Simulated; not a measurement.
Bk2+, 95 electrons, occupied as [Rn] 5f9.

Calculated with a radial shooting solver on a logarithmic mesh with Libxc functionals: Dirac Kohn-Sham, BLYP, spin-unpolarised, spherical densities, finite nucleus; open shells are shared between the two j in proportion to 2j + 1; Fermi nuclear charge, rms radius 5.82 fm (estimated from 0.836 A^(1/3) + 0.57 fm).

Energy parts (hartree):
| part | energy |
|---|---|
| total | -32199.7772 |
| kinetic | 40601.2849 |
| electron-nucleus | -84144.7892 |
| Hartree | 11873.5254 |
| exchange-correlation | -529.7982 |

Orbitals (lengths in bohr, moments of r in powers of bohr):
1s1/2: occ. 2; eigenvalue (hartree) -4840.734; <r^4> 1.474e-07; small-component weight 1.44e-01
2s1/2: occ. 2; eigenvalue (hartree) -923.1525; <r^4> 0.00001942; small-component weight 3.44e-02
2p1/2: occ. 2; eigenvalue (hartree) -893.0717; <r^4> 0.00001088; small-component weight 3.46e-02
2p3/2: occ. 4; eigenvalue (hartree) -709.4255; <r^4> 0.00002259; small-component weight 2.86e-02
3s1/2: occ. 2; eigenvalue (hartree) -237.2891; <r^4> 0.0006894; small-component weight 1.19e-02
3p1/2: occ. 2; eigenvalue (hartree) -223.2831; <r^4> 0.0005771; small-component weight 1.19e-02
3p3/2: occ. 4; eigenvalue (hartree) -180.3841; <r^4> 0.0009808; small-component weight 1.01e-02
3d3/2: occ. 4; eigenvalue (hartree) -158.1460; <r^4> 0.0006118; small-component weight 9.99e-03
3d5/2: occ. 6; eigenvalue (hartree) -149.7152; <r^4> 0.0007096; small-component weight 9.56e-03
4s1/2: occ. 2; eigenvalue (hartree) -62.62350; <r^4> 0.01362; small-component weight 4.41e-03
4p1/2: occ. 2; eigenvalue (hartree) -56.15144; <r^4> 0.01365; small-component weight 4.31e-03
4p3/2: occ. 4; eigenvalue (hartree) -44.67027; <r^4> 0.02192; small-component weight 3.62e-03
4d3/2: occ. 4; eigenvalue (hartree) -34.37367; <r^4> 0.02227; small-component weight 3.41e-03
4d5/2: occ. 6; eigenvalue (hartree) -32.30279; <r^4> 0.02529; small-component weight 3.25e-03
4f5/2: occ. 6; eigenvalue (hartree) -18.73855; <r^4> 0.02462; small-component weight 2.91e-03
4f7/2: occ. 8; eigenvalue (hartree) -18.17514; <r^4> 0.02615; small-component weight 2.84e-03
5s1/2: occ. 2; eigenvalue (hartree) -14.57555; <r^4> 0.2297; small-component weight 1.49e-03
5p1/2: occ. 2; eigenvalue (hartree) -11.95097; <r^4> 0.2685; small-component weight 1.39e-03
5p3/2: occ. 4; eigenvalue (hartree) -9.06000; <r^4> 0.4371; small-component weight 1.14e-03
5d3/2: occ. 4; eigenvalue (hartree) -5.20425; <r^4> 0.6987; small-component weight 9.32e-04
5d5/2: occ. 6; eigenvalue (hartree) -4.77417; <r^4> 0.8079; small-component weight 8.76e-04
5f5/2: occ. 3.85714; eigenvalue (hartree) -0.66591; <r^4> 7.524; small-component weight 4.31e-04
5f7/2: occ. 5.14286; eigenvalue (hartree) -0.61197; <r^4> 9.096; small-component weight 4.07e-04
6s1/2: occ. 2; eigenvalue (hartree) -2.49653; <r^4> 5.699; small-component weight 3.58e-04
6p1/2: occ. 2; eigenvalue (hartree) -1.72799; <r^4> 9.330; small-component weight 2.84e-04
6p3/2: occ. 4; eigenvalue (hartree) -1.28022; <r^4> 18.21; small-component weight 2.03e-04

The highest occupied level is 5f7/2 at -16.653 eV. For comparison, the ionisation energy in NIST's Atomic Spectra Database is 21.6 eV (semi-empirical). In exact Kohn-Sham theory the highest level is minus the ionisation energy, but local and semilocal functionals leave it too shallow, through self-interaction and a potential that decays too fast; potentials with the right tail come closer. Summed over all electrons, <r^2> = 55.15 bohr^2, which gives a Langevin (diamagnetic) susceptibility term of -43.7 x 10^-6 cm^3/mol. The electron density at the nucleus is 9.456e+06 e/bohr^3.

Beside tabulated values, note that spin-unpolarised runs miss the spin-polarisation part of the exchange energy of open shells.

Time and hardware: the run behind this took 0.18 s of wall time on one thread (processor not recorded).
